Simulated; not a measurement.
Reaction (substitution at a C–S bond): `FC[S][InH2]` + `NB(N)O` → `NB(O)NCF` + `[SH][InH2]`

Calculated with an electronic-structure code (gas phase, PBE0-D4/def2-TZVP geometries, no zero-point term in ΔE). CCSD(T)/CBS is the MP2 limit (def2-TZVPP, def2-QZVPP) plus CCSD(T) − MP2 in def2-TZVPP, frozen cores. DFT in def2-TZVPP. B3LYP here is the variant with VWN-RPA as its local correlation; programs differ in this. HSE06 is defined as in plane-wave codes. Elements past krypton have def2 core potentials. For In outer-core shells are correlated without core-valence functions, which leaves a few kJ/mol of doubt a bond. One conformer a species, not always the lowest.

```csv
level,ΔE (kJ/mol)
PBE0-D4,-21.4
B3LYP-D4,-21.3
ωB97X-V,-23.2
PBE,-19.8
HSE06,-21.3
CAM-B3LYP,-25.1
SCS-MP2/def2-TZVPP,-21.9
HF/def2-QZVPP,-26.3
```

Q: What does CCSD(T)/CBS give? (An estimate is asked.)

A: The calculation gave: -17.6 kJ/mol. The listed levels differ from it by -3.8, -3.7, -5.6, -2.2, -3.7, -7.5, -4.3, -8.7 kJ/mol.

Largest T1 diagnostic among the species: 0.014.

Leaving LDA and LC-ωPBE aside and taking each functional with its dispersion term where it has one, the values, not all of them listed here, spread over 6.0 kJ/mol, from CAM-B3LYP-D4 to revPBE-D4. LDA lies −7.9 kJ/mol from PBE without D4. At CCSD(T), def2-SVP lies −24.9 kJ/mol from the extrapolated value and def2-TZVPP −7.0 kJ/mol. From BLYP to BHLYP (50 % exact exchange), in def2-TZVPP and without D4, ΔE moves by −4.5 kJ/mol.

CCSD(T)/CBS has its own doubt, a few kJ/mol and more with outer-core shells, so smaller differences from it don't rank the levels.

Wall-clock times of runs on species here (5 to 12 atoms): revPBE-D4/def2-TZVPP single point (4 runs), 1.1 to 2 s each; CAM-B3LYP-D4/def2-TZVPP single point (4 runs), 1.6 to 3.1 s each; wB97X-V/def2-TZVPP single point (4 runs), 3.7 to 8 s each; PBE0-D4/def2-TZVP vibrational analysis (4 runs), 27 s to 1.8 min each. They ran on 2 to 4 threads of Intel Xeon 6975P-C or Intel Xeon Platinum 8259CL (where recorded). Some hosts were shared, so the times are rough. The program was a development build.
